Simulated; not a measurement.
The numbers below are computed, except where a source is named.
Valence configurations of Cf+ (all share [Rn]). Code: a radial shooting solver on a logarithmic mesh with Libxc functionals. Model: scalar-relativistic Kohn-Sham, LDA (Slater exchange, Perdew-Wang correlation), spin-polarised, spherical densities, finite nucleus; open shells are filled with parallel spins first (spin-orbit coupling, left out, can overturn this in heavy ions); Fermi nuclear charge, rms radius 5.84 fm (estimated from 0.836 A^(1/3) + 0.57 fm). Energies are relative to 5f10 7s1; eigenvalues in eV for spin up.

5f10 7s1: E (eV) 0.000; moment (Bohr magnetons) 5; e(5f) -11.813; e(7s) -10.004
5f9 7s2: E (eV) 2.280; moment (Bohr magnetons) 5; e(5f) -17.617; e(7s) -11.181
5f8 6d2 7s1: E (eV) 9.562; moment (Bohr magnetons) 9; e(5f) -20.667; e(6d) -9.880; e(7s) -11.700
5f7 6d2 7s1 7p1: E (eV) 22.848; moment (Bohr magnetons) 11; e(5f) -28.491; e(6d) -13.365; e(7p) -7.838; e(7s) -13.961
5f10 6d1: E (eV) 2.925; moment (Bohr magnetons) 5; e(5f) -10.792; e(6d) -6.468
5f7 6d1.5 7s1.5 7p1: E (eV) 23.625; moment (Bohr magnetons) 10; e(5f) -29.441; e(6d) -13.842; e(7p) -7.954; e(7s) -14.189
5f10.5 7s0.5: E (eV) 0.493; moment (Bohr magnetons) 4; e(5f) -9.234; e(7s) -9.153
5f7 7s1 7p3: E (eV) 36.160; moment (Bohr magnetons) 11; e(5f) -34.971; e(7p) -9.873; e(7s) -16.939
5f6.5 6d2 7s1.5 7p1: E (eV) 31.859; moment (Bohr magnetons) 10; e(5f) -31.696; e(6d) -14.493; e(7p) -8.079; e(7s) -14.492
5f9.5 6d0.5 7s1: E (eV) 1.561; moment (Bohr magnetons) 6; e(5f) -13.977; e(6d) -7.862; e(7s) -10.506

NIST lists [Rn] 5f10 7s1 as the ground configuration; this level of theory agrees among the configurations tried. The energies are those of spherical high-spin densities, not of single terms.

Timing: 10 timed runs behind this needed 0.42 to 0.49 s of wall time each (median 0.45 s), on one thread (processor not recorded).
